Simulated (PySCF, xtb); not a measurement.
CH₆ClNSi₃, SMILES N1[SiH2][SiH2][Si@@H](Cl)C=1.

Harmonic wavenumbers (cm⁻¹) from xtb 6.7.1 with GFN2-xTB at its own minimum, in rising order: 42, 109, 132, 240, 293, 341, 380, 415, 422, 460, 487, 507, 529, 569, 589, 623, 655, 682, 747, 780, 790, 817, 1275, 1694, 2186, 2194, 2204, 2237, 2247, 2898.

### Question
What does PBE0-D3(BJ)/def2-SVP in PySCF give at its own minimum? (The exact figures need the calculation; the answer reports its results.)

### Answer
27, 126, 138, 270, 309, 359, 403, 415, 453, 483, 559, 597, 612, 629, 690, 724, 756, 771, 813, 890, 896, 921, 1323, 1714, 2226, 2232, 2242, 2245, 2251, 3016. Paired by order, the mean absolute difference is 53 cm⁻¹ and the zero-point energies are 39.4 and 41.6 kcal/mol.
